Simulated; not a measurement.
Reaction (substitution at a C–B bond): `BC=C=O` + NH₃ → `NC=C=O` + BH₃

Program: an electronic-structure code. Geometries: PBE0-D4/def2-TZVP. ΔE: electronic, gas phase. CBS: MP2 limit from def2 TZ/QZ plus the TZ coupled-cluster correction, frozen cores. This one scheme is used for every species. DFT in def2-TZVPP. B3LYP here is the variant with VWN-RPA as its local correlation; programs differ in this. HSE06 is defined as in plane-wave codes. Each species was taken in one conformer, which may not be the lowest.

```
             level  ΔE (kcal/mol)  difference from CCSD(T)/CBS
       LDA (SPW92)           48.0                          1.7
            PBE-D4           46.9                          0.6
         revPBE-D4           46.0                         -0.3
           BLYP-D4           45.6                         -0.7
         r2SCAN-D4           48.4                          2.1
            B97M-V           49.1                          2.8
        r2SCANh-D4           48.1                          1.8
        r2SCAN0-D4           47.7                          1.4
          HSE06-D4           46.6                          0.3
          BHLYP-D4           45.0                         -1.3
      CAM-B3LYP-D4           44.9                         -1.4
           ωB97X-V           44.3                         -2.0
           ωB97M-V           45.9                         -0.4
            B2PLYP           46.2                         -0.1
               PBE           46.9                          0.6
            revPBE           46.3                          0.0
              PBE0           46.5                          0.2
             B3LYP           45.5                         -0.8
           r2SCANh           48.1                          1.8
           r2SCAN0           47.7                          1.4
             HSE06           46.5                          0.2
             BHLYP           44.9                         -1.4
         CAM-B3LYP           44.9                         -1.4
           LC-ωPBE           44.6                         -1.7
RPA@PBE/def2-TZVPP           43.9                         -2.4
       HF/def2-SVP           40.8                         -5.5
      MP2/def2-SVP           45.0                         -1.3
     CCSD/def2-SVP           42.1                         -4.2
  CCSD(T)/def2-SVP           42.9                         -3.4
     HF/def2-TZVPP           42.9                         -3.4
    MP2/def2-TZVPP           47.7                          1.4
SCS-MP2/def2-TZVPP           45.4                         -0.9
   CCSD/def2-TZVPP           44.9                         -1.4
CCSD(T)/def2-TZVPP           45.7                         -0.6
     HF/def2-QZVPP           43.1                         -3.2
    MP2/def2-QZVPP           48.1                          1.8
SCS-MP2/def2-QZVPP           45.8                         -0.5
      HF/CBS(def2)           43.1                         -3.2
     MP2/CBS(def2)           48.3                          2.0
    CCSD/CBS(def2)           45.5                         -0.8
       CCSD(T)/CBS           46.3                            0
```

(1) What do rigid-rotor, harmonic-oscillator terms from PBE0-D4/def2-TZVP frequencies (298.15 K, 1 bar) make of the CCSD(T)/CBS value? (Best estimate.)

Largest T1 diagnostic among the species: 0.017.

## Answers

(1) The calculation gave: ΔZPE = -1.8 kcal/mol, ΔH = +44.6 kcal/mol, ΔS = 1 J/(mol·K), ΔG = +44.5 kcal/mol.

At CCSD(T), def2-SVP lies −3.4 kcal/mol from the extrapolated value and def2-TZVPP −0.6 kcal/mol. In def2-TZVPP, CCSD(T) changes the Hartree–Fock value by +2.8 kcal/mol (the triples alone add +0.8 kcal/mol) and MP2 changes it by +4.7 kcal/mol.

CCSD(T)/CBS has its own doubt, a few kJ/mol and more with outer-core shells, so smaller differences from it don't rank the levels.

Wall-clock times of runs on species here (4 to 7 atoms): HSE06-D4/def2-TZVPP single point, 0.45 s; PBE0-D4/def2-TZVPP single point (4 runs), 0.45 to 1.4 s each; B3LYP-D4/def2-TZVPP single point (4 runs), 0.55 to 1.9 s each; r2SCAN-D4/def2-TZVPP single point (4 runs), 0.9 to 2.9 s each; CCSD(T)/def2-QZVPP single point (2 runs), 4.6 to 10 s each; PBE0-D4/def2-TZVP vibrational analysis (4 runs), 3.5 to 47 s each. They ran on 2 threads of AMD EPYC 7R13 or Arm Neoverse V2 (where recorded). Some hosts were shared, and the program was a development build.
